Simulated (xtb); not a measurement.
Someone meant to run GFN2-xTB with ALPB(water) run with xtb on hydrogen fluoride, charge +1, doublet, geometry from GFN2-xTB (a state made from the parent by changing its charge; the spin is typed, not shown lowest).

xtb was given this input:
```
$ xtb mol.xyz --gfn 2 --chrg 1 --uhf 1 --alpb water --json

# file mol.xyz
2

F     0.00000000    0.00000000    0.78340639
H     0.00000000    0.00000000    0.94008767
```

The log (banner, timings and long lists left out):

```
   ID    Z sym.   atoms
    1    9 F      1
    2    1 H      2

           -------------------------------------------------
          |                Calculation Setup                |
           -------------------------------------------------

           -------------------------------------------------
          |                 G F N 2 - x T B                 |
           -------------------------------------------------

      * Solvation model:               ALPB
        Solvent                        water
        Parameter file                 internal GFN2-xTB/ALPB
        Dielectric constant                8.0200E+01
        Reference state                gsolv [1 M gas/solution]
        Free energy shift                  1.0808E-03 Eh       6.7819E-01 kcal/mol
        Temperature                        2.9815E+02 K
        Density                            1.0000E+00 kg/L
        Solvent mass                       1.8000E+01 g/mol
        Interaction kernel             P16
        Born radius scaling (c1)           1.4744E+00
        Born radii integrator          GBOBC
        Born offset                        0.0000E+00 a0       0.0000E+00 AA
        H-bond correction              true
        Ion screening                  false
        Surface tension                    1.0000E-05 Eh       1.5569E+01 dyn/cm
        Grid points                               230 per atom

          ...................................................
          :                      SETUP                      :
          :.................................................:
          :  # basis functions                   5          :
          :  # atomic orbitals                   5          :
          :  # shells                            3          :
          :  # electrons                         7          :
          :  max. iterations                   250          :
          :  Hamiltonian                  GFN2-xTB          :
          :  restarted?                      false          :
          :  GBSA solvation                   true          :
          :  PC potential                    false          :
          :  electronic temp.          300.0000000     K    :
          :  accuracy                    1.0000000          :
          :  -> integral cutoff          0.2500000E+02      :
          :  -> integral neglect         0.1000000E-07      :
          :  -> SCF convergence          0.1000000E-05 Eh   :
[...]

    * Orbital Energies and Occupations

         #    Occupation            Energy/Eh            Energy/eV
      -------------------------------------------------------------
         1        2.0000           -1.1006828             -29.9511
         2        1.9998           -0.7973755             -21.6977
         3        1.5001           -0.7893854             -21.4803
         4        1.5001           -0.7893854             -21.4803 (HOMO)
         5                         15.1495739             412.2409 (LUMO)
      -------------------------------------------------------------
                  HL-Gap           15.9389593 Eh          433.7212 eV
             Fermi-level                  NaN Eh               NaN eV

     #   Z          covCN         q      C6AA      α(0)
     1   9 F        0.742     0.432     6.379     2.983
     2   1 H        0.742     0.568     0.275     0.829

 Mol. C6AA /au·bohr⁶  :          9.182466
 Mol. C8AA /au·bohr⁸  :        148.842211
 Mol. α(0) /au        :          3.811501

Wiberg/Mayer (AO) data.
largest (>0.10) Wiberg bond orders for each atom

 ---------------------------------------------------------------------------
     #   Z sym  total        # sym  WBO       # sym  WBO       # sym  WBO
 ---------------------------------------------------------------------------
     1   9 F    0.678 --     2 H    0.678
     2   1 H    0.678 --     1 F    0.678
 ---------------------------------------------------------------------------

Topologies differ in total number of bonds
Writing topology from bond orders to xtbtopo.mol

molecular dipole:
                 x           y           z       tot (Debye)
 q only:        0.000       0.000       1.649
   full:        0.000      -0.000       1.751       4.451
molecular quadrupole (traceless):
                xx          xy          yy          xz          yz          zz
 q only:       -1.370       0.000      -1.370       0.000       0.000       2.739
  q+dip:       -1.516       0.000      -1.516       0.000      -0.000       3.031
   full:       -1.387       0.000      -1.387       0.000       0.000       2.775

           -------------------------------------------------
          | TOTAL ENERGY               13.366050518639 Eh   |
          | GRADIENT NORM             134.423726359397 Eh/α |
          | HOMO-LUMO GAP             433.721158871644 eV   |
           -------------------------------------------------

normal termination of xtb
```

Task: Diagnose this run.

Result: Atom 1 was placed far too close to atom 2. The run ends without an error, but with the wrong result: 13.36605 Eh against -4.64965 Eh for the correct input (18.02 Eh). Signs: gap 433.72 eV in place of 16.83 eV; gradient norm 134.424 Eh/bohr in place of 0.013 Eh/bohr. Mend: move it back to a bonding distance.
```diff
-F     0.00000000    0.00000000    0.78340639
+F     -0.00000000    -0.00000000    -0.10445419
```
